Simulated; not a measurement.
Species: Am11+. Configuration: [Hg] 6p4 (not the ground configuration).

All-electron calculation, scalar-relativistic Kohn-Sham, LDA (Slater exchange, Perdew-Wang correlation), spin-polarised, spherical densities, finite nucleus; open shells are filled with parallel spins first (spin-orbit coupling, left out, can overturn this in heavy ions); Fermi nuclear charge, rms radius 5.9048 fm. Program: a radial shooting solver on a logarithmic mesh with Libxc functionals.

Energy parts (eV):
part                       energy
total                  -825064.17
kinetic                 982279.73
electron-nucleus      -2084031.18
Hartree                 289689.71
exchange-correlation    -13002.43

Orbitals (lengths in bohr, moments of r in powers of bohr; r(90%) holds 90 % of the orbital's charge):
orbital  occ.  eigenvalue (eV)  r(90%)       <r^4>
1s up       1        -125498.7  0.0242   1.653e-07
1s down     1        -125498.6  0.0242   1.653e-07
2s up       1        -23916.52  0.0855  0.00002227
2s down     1        -23916.43  0.0855  0.00002227
2p up       3        -19697.36  0.0840  0.00002091
2p down     3        -19697.23  0.0840  0.00002091
3s up       1        -6245.766   0.207   0.0007839
3s down     1        -6245.661   0.207   0.0007838
3p up       3        -5083.082   0.218   0.0009559
3p down     3        -5082.969   0.218   0.0009559
3d up       5        -4118.672   0.206   0.0007407
3d down     5        -4118.565   0.206   0.0007407
4s up       1        -1761.259   0.435     0.01555
4s down     1        -1761.105   0.435     0.01555
4p up       3        -1381.326   0.474     0.02189
4p down     3        -1381.162   0.474     0.02188
4d up       5        -1015.031   0.503     0.02713
4d down     5        -1014.856   0.503     0.02713
4f up       7        -633.3635   0.513     0.02928
4f down     7        -633.1877   0.513     0.02926
5s up       1        -540.1769   0.874      0.2579
5s down     1        -539.8146   0.874      0.2575
5p up       3        -418.2999   0.985      0.4135
5p down     3        -417.8939   0.984      0.4118
5d up       5        -293.1180    1.14      0.7330
5d down     5        -292.5434    1.14      0.7255
6s up       1        -211.8902    1.70       3.730
6s down     1        -210.0760    1.70       3.710
6p up       3        -173.0903    1.94       6.232
6p down     1        -171.0886    1.94       6.260

The highest occupied level is 6p down at -171.09 eV. The electron density at the nucleus is 8.715e+06 e/bohr^3 (large components only). Spin moment in Bohr magnetons: 2. The density falls to 0.001 e/bohr^3 at r = 2.67 bohr. Summed over all electrons, <r^2> = 27.61 bohr^2, which gives a Langevin (diamagnetic) susceptibility term of -21.9 x 10^-6 cm^3/mol. The spin density at the nucleus is -31.90 e/bohr^3 (1s -5.65, 2s 1.59, 3s 1.29, 4s 0.01, 5s -1.41, 6s -27.73).

The calculation behind this took 0.24 s (wall time) on one thread (processor not recorded).
